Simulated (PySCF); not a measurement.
## $^{33}$S chemical shifts

[PySCF 2.14.0 with density-fitted response routines: geometry: GFN2-xTB; NMR shieldings at PBE0/pcSseg-1/GIAO; one conformer; rapidly exchanging positions averaged; in vacuum; non-relativistic Hamiltonian]

Shieldings were converted by a linear fit to measured shifts: $^{33}$S (scatter 33.3 ppm rms vs sulfate, solution or neat liquid). A few per cent of atoms miss by over 2 rms, more outside the fitted compound classes.

Task: Give the $^{33}$S shifts of `O=[S@]1CC[C@H](C(Cl)Cl)CC1`, `Cc1pcsc1C=O`, `FC[Si]([SiH3])([SiH3])CS[SiH3]`, `[SiH3]c1ccsc1[SiH3]`, `Cc1cpc(C=O)s1`.

Result: 
```
                      compound             environment  δ (ppm)
    O=[S@]1CC[C@H](C(Cl)Cl)CC1        sulfoxide sulfur       -5
                   Cc1pcsc1C=O    aromatic ring sulfur       33
FC[Si]([SiH3])([SiH3])CS[SiH3]  sulfur bonded to C, Si     -514
           [SiH3]c1ccsc1[SiH3]    aromatic ring sulfur      -23
                 Cc1cpc(C=O)s1    aromatic ring sulfur        8
```

Task: Order these by $^{33}$S shift, lowest first.
A. O=S(=O)(Cl)CC([SiH3])[SiH3]
B. C=C[Si@@H](S)C#C[SiH3]
C. C#C[SiH2]/C=C\S[SiH3]

Result: B (-504 ppm, sulfur bonded to Si, H), C (-402 ppm, sulfur bonded to C, Si), A (11 ppm, sulfonyl sulfur).

Time and hardware: 8 timed runs behind this (PBE0/pcSseg-1 NMR shielding; inputs of 13 to 21 atoms) took 42 to 96 s of wall time each (median 72 s), on one thread of various Arm Neoverse and Intel Xeon processors (where recorded). Some hosts were shared with other jobs, which can slow a run.
